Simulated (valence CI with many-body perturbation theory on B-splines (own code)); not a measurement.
# Which ion has this spectrum?

A relativistic CI+MBPT calculation for an atom or ion with 81 electrons gives these levels (cm⁻¹):

```csv
J,Parity,E,g
7/2,even,0.0,0.70
9/2,odd,4199,0.80
9/2,even,8581,0.98
3/2,even,14543,0.50
5/2,odd,19924,0.85
5/2,even,21096,1.05
3/2,odd,27668,0.78
5/2,odd,45154,0.79
11/2,odd,45949,0.98
11/2,even,49467,1.12
9/2,even,52705,1.06
7/2,even,54608,1.18
1/2,even,56388,2.33
9/2,odd,59752,1.00
```

The energies are calculated, and their last digits are not significant.

Question: Which is it?
A. Hs27+
B. Bh26+
C. Mt28+
D. Db24+

Answer: B. Bh26+, ground level (5f5/2^2 6s) J=7/2.

Timing: the run behind this needed 2 min of wall time on one thread of Intel Xeon at 2.3 GHz. The host was shared, so the time is rough.
